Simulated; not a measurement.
Coupled-cluster diagnostics for B(NH3)Cl3 (BNCl3H3).

Geometry of the singlet (PBE0-D4/def2-SVP):

```tsv
atom	x (Å)	y (Å)	z (Å)
B1	-0.458	-0.239	-0.566
N2	0.510	0.266	0.630
H3	0.995	1.122	0.350
H4	1.204	-0.454	0.847
H5	-0.043	0.458	1.470
Cl6	-1.238	-1.762	0.078
Cl7	0.664	-0.528	-1.981
Cl8	-1.633	1.137	-0.827
```

Correlated methods freeze 17 core orbitals.

Q: Estimate the CCSD(T) correlation energy, the shares of MP2 and (T), T1 and the reference's ⟨S²⟩ for: charge 0, singlet, own geometry in def2-TZVPP; and the rough time on 4 threads of Arm Neoverse V1 on a shared host.

A: 
```json
{"state": "charge 0, singlet, own geometry", "basis": "def2-TZVPP", "correlation (eV)": "-27.292", "MP2 share (%)": "90.6", "(T) share (%)": "4.1", "T1": "0.008", "⟨S²⟩ (pure)": "0.00 (0.00)", "wall time": "4 min"}
```
Customary marks for T1 are 0.02 (closed shells), 0.045 (open shells) and about 0.05 (3d metals). T1 stays under 0.02 throughout.
